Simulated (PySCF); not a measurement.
Mg(NH2)(SeH) (H₃MgNSe), SMILES [NH2][Mg][SeH]. Heavy atoms are numbered as in [Mg:1]([NH2:2])[SeH:5]. Hydrogens are named by the atom that carries them.

Geometry: B3LYP-D3(BJ)/def2-TZVP. One conformer was computed; it need not be the lowest.

Calculation: r2SCAN/def2-TZVPD run with PySCF.

ESP charges are fitted to the potential on shells at 1.4 to 2.0 van der Waals radii. Atomic charges (e), one atom of each kind:

| atom | ESP fit | IAO | meta-Löwdin |
|---|---|---|---|
| Mg1 | 0.98 | 1.52 | 1.40 |
| N2 (NH2) | -1.40 | -1.30 | -1.12 |
| H on N2 | 0.42 | 0.25 | 0.20 |
| Se5 (SeH) | -0.49 | -0.78 | -0.75 |
| H on Se5 | 0.08 | 0.06 | 0.07 |
